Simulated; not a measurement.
Species: the cerium ion Ce4+. Configuration: [Xe].

Calculated with a radial shooting solver on a logarithmic mesh with Libxc functionals: Dirac Kohn-Sham, PBE, spin-unpolarised, spherical densities, point nucleus.

Energy parts (eV):
total: -241159.92
kinetic: 258767.78
electron-nucleus: -585074.92
Hartree: 90824.13
exchange-correlation: -5676.91

Orbitals (lengths in bohr, moments of r in powers of bohr; r(max) is where P^2 peaks):
| orbital | occ. | eigenvalue (eV) | <r> | r(max) | <r^4> |
|---|---|---|---|---|---|
| 1s1/2 | 2 | -40279.78 | 0.02457 | 0.01574 | 1.775e-06 |
| 2s1/2 | 2 | -6484.325 | 0.1047 | 0.08921 | 0.0002923 |
| 2p1/2 | 2 | -6124.103 | 0.08795 | 0.06798 | 0.0001839 |
| 2p3/2 | 4 | -5677.567 | 0.09416 | 0.07324 | 0.0002294 |
| 3s1/2 | 2 | -1432.539 | 0.2783 | 0.2549 | 0.01191 |
| 3p1/2 | 2 | -1280.109 | 0.2681 | 0.2416 | 0.01109 |
| 3p3/2 | 4 | -1192.371 | 0.2802 | 0.2530 | 0.01311 |
| 3d3/2 | 4 | -926.0096 | 0.2514 | 0.2034 | 0.01004 |
| 3d5/2 | 6 | -907.1792 | 0.2552 | 0.2066 | 0.01058 |
| 4s1/2 | 2 | -325.2112 | 0.6353 | 0.5926 | 0.3007 |
| 4p1/2 | 2 | -268.4658 | 0.6533 | 0.6017 | 0.3509 |
| 4p3/2 | 4 | -249.4191 | 0.6800 | 0.6258 | 0.4112 |
| 4d3/2 | 4 | -156.1281 | 0.7315 | 0.6453 | 0.6185 |
| 4d5/2 | 6 | -152.7554 | 0.7408 | 0.6531 | 0.6500 |
| 5s1/2 | 2 | -78.8032 | 1.460 | 1.345 | 8.117 |
| 5p1/2 | 2 | -62.2822 | 1.599 | 1.453 | 12.01 |
| 5p3/2 | 4 | -59.0498 | 1.662 | 1.511 | 13.98 |
| 4f5/2 | 0 | -47.3940 | 0.9633 | 0.6840 | 2.927 |
| 4f7/2 | 0 | -47.0014 | 0.9698 | 0.6880 | 3.006 |
| 6s1/2 | 0 | -29.4238 | 3.087 | 2.953 | 152.9 |

The highest occupied level is 5p3/2 at -59.050 eV. Summed over all electrons, <r^2> = 34.74 bohr^2, which gives a Langevin (diamagnetic) susceptibility term of -27.5 x 10^-6 cm^3/mol. For comparison, the ionisation energy in NIST's Atomic Spectra Database is 65.6 eV (semi-empirical). In exact Kohn-Sham theory the highest level is minus the ionisation energy, but local and semilocal functionals leave it too shallow, through self-interaction and a potential that decays too fast; potentials with the right tail come closer. The density falls to 0.001 e/bohr^3 at r = 3.31 bohr.

Cost: the run behind this took 0.15 s of wall time on one thread (processor not recorded).
